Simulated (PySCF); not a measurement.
Al(H)(Cl)2(HOMe) (CH₅AlCl₂O), SMILES CO.[Cl][AlH][Cl] (of its parts, which are bonded in the computed structure), neutral, multiplicity 1.

The structure is a stationary point at B3LYP-D3(BJ)/def2-SVP. The structure was generated by enumeration; whether it is a known compound was not checked.

Calculation: PySCF with C-PCM-PBE0/def2-SVP.

The values are the electrostatic part of the solvation free energy, E(continuum) − E(gas) at the gas-phase geometry, in a cavity of scaled van der Waals radii (PySCF's table); cavitation and dispersion terms are not included. A continuum can't describe solvent molecules that bind to the metal. In vacuum the orbital gap is 8.57 eV. The dipole moment in vacuum is 5.51 D.

Computed values in water (ε = 78.36), ethanol (ε = 24.85), dimethylsulfoxide (ε = 46.83):
| solvent | ε | ΔG(elec) (kcal/mol) | dipole (D) | gap (eV) |
|---|---|---|---|---|
| water | 78.36 | -10.8 | 6.47 | 9.30 |
| ethanol | 24.85 | -10.5 | 6.44 | 9.29 |
| dimethylsulfoxide | 46.83 | -10.7 | 6.46 | 9.30 |
